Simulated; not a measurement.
Ionisation ladder of americium, from Am XLV to Am LXVI. Each ion is in the ground configuration listed by NIST, and IE = E(next ion) - E(this ion). Method: Dirac Kohn-Sham, PBE, spin-unpolarised, spherical densities, point nucleus; open shells are shared between the two j in proportion to 2j + 1; computed with a radial shooting solver on a logarithmic mesh with Libxc functionals.

species,configuration,"IE, Delta-SCF (eV)",-e(HOMO) (eV),HOMO,"IE, NIST (eV)",kind,error (eV)
Am XLV,[Kr] 4d10 4f5,2167.4,2121.1,4f7/2,2160,theory,+7.4
Am XLVI,[Kr] 4d10 4f4,2245.0,2198.0,4f7/2,2240,theory,+5.0
Am XLVII,[Kr] 4d10 4f3,2323.6,2276.0,4f7/2,2320,theory,+3.6
Am XLVIII,[Kr] 4d10 4f2,2403.2,2354.9,4f7/2,2410,theory,-6.8
Am XLIX,[Kr] 4d10 4f1,2483.8,2434.8,4f7/2,2480,theory,+3.8
Am L,[Kr] 4d10,2903.0,2839.1,4d5/2,2874,theory,+29.0
Am LI,[Kr] 4d9,2978.6,2914.1,4d5/2,2946,theory,+32.6
Am LII,[Kr] 4d8,3054.8,2989.6,4d5/2,3021,theory,+33.8
Am LIII,[Kr] 4d7,3131.5,3065.7,4d5/2,3101,theory,+30.5
Am LIV,[Kr] 4d6,3208.8,3142.3,4d5/2,3178,theory,+30.8
Am LV,[Kr] 4d5,3286.7,3219.5,4d5/2,3251,theory,+35.7
Am LVI,[Kr] 4d4,3365.1,3297.3,4d5/2,3402,theory,-36.9
Am LVII,[Kr] 4d3,3444.0,3375.6,4d5/2,3479,theory,-35.0
Am LVIII,[Kr] 4d2,3523.4,3454.4,4d5/2,3563,theory,-39.6
Am LIX,[Kr] 4d1,3603.3,3533.7,4d5/2,3641,theory,-37.7
Am LX,[Kr],4087.2,3924.7,4p3/2,3956,theory,+131.2
Am LXI,[Ar] 3d10 4s2 4p5,4167.4,4003.5,4p3/2,4033,theory,+134.4
Am LXII,[Ar] 3d10 4s2 4p4,4247.8,4082.6,4p3/2,4115,theory,+132.8
Am LXIII,[Ar] 3d10 4s2 4p3,4328.3,4161.8,4p3/2,4191,theory,+137.3
Am LXIV,[Ar] 3d10 4s2 4p2,4408.9,4241.1,4p3/2,4642,theory,-233.1
Am LXV,[Ar] 3d10 4s2 4p1,4489.7,4320.5,4p3/2,4733,theory,-243.3
Am LXVI,[Ar] 3d10 4s2,4987.3,4945.2,4s1/2,4960,theory,+27.3

Reference values: NIST Atomic Spectra Database (exp. = measured, semi-emp. = semi-empirical, theory = theoretical value adopted there). The ionisation energy per charge of the ion left behind rises most, in proportion, at Am L ([Kr] 4d10), from 50.690 to 58.060 eV. Spin polarisation and multiplet splitting are left out, so open shells lie too high by an amount that depends on their filling. Sharing an open shell by 2j + 1 raises it above the true ground level by a part of the spin-orbit splitting, which enters the differences from NIST.

Beside tabulated values, note that spin-unpolarised runs miss the spin-polarisation part of the exchange energy of open shells.

Run times: 23 timed runs behind this took 0.09 to 0.14 s of wall time each (median 0.11 s), on one thread (processor not recorded).
